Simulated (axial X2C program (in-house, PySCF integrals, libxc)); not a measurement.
## FlN⁻ with a deliberately poor setting

Computed with an axial X2C code built on PySCF integrals.

The run was started with this input:
```json
{"zs": [114, 7], "q": -1, "bas": ["dyall-av2z", "dyall-av2z"], "levels": ["PBE0", "HF", "LDA", "PBEsol"], "cc": false, "r0": 2.03, "npts": 10, "nst": 2, "ntry": 6, "opt": {"auxb": 6.0}}
```
```bash
python so2c_b.py task.json out
```

Keys: zs atomic numbers; q charge; bas basis sets; levels methods; cc coupled cluster on or off; r0 starting distance in Å; npts points on the curve; nst determinants followed; ntry starts of the search; auxb ratio of fitting exponents. HF also brings MP2.

One numerical setting was spoiled on purpose. Which, and what came out?

Density fitting set too sparse. States: spin-free M_S = 0, Λ = 0; 2c Ω = 0. The apparent results, which are not to be taken for properties of FlN⁻:

| Hamiltonian | level | points converged | Re (Å) | ωe (cm⁻¹) | De (eV) | curve-fit residual (μEh) |
| --- | --- | --- | --- | --- | --- | --- |
| spin-free | PBE0 | 10 of 10 | 2.020 | 639 | 1.39 | 0.28 |
| spin-free | HF | 10 of 10 | 1.880 | 880 | -0.91 | 0.16 |
| spin-free | MP2 | 10 of 10 | 2.067 | 401 | 5.62 | 6.3 |
| spin-free | LDA | 10 of 10 | 2.083 | 553 | 2.55 | 0.18 |
| spin-free | PBEsol | 10 of 10 | 2.101 | 534 | 1.90 | 0.26 |
| 2c | PBE0 | 10 of 10 | 2.095 | 423 | 0.63 | 0.26 |
| 2c | HF | 10 of 10 | 2.117 | 271 | -0.36 | 0.38 |
| 2c | MP2 | 10 of 10 | n/a | n/a | n/a | n/a |
| 2c | LDA | 10 of 10 | 2.120 | 448 | 1.22 | 0.13 |
| 2c | PBEsol | 10 of 10 | 2.146 | 428 | 0.78 | 1.8 |

Cost: 11 timed runs behind this (inputs of 2 atoms) took 1.6 to 34 s of wall time each (median 3.1 s), on one thread of Arm Neoverse V2. The hosts were shared, so the times are rough.
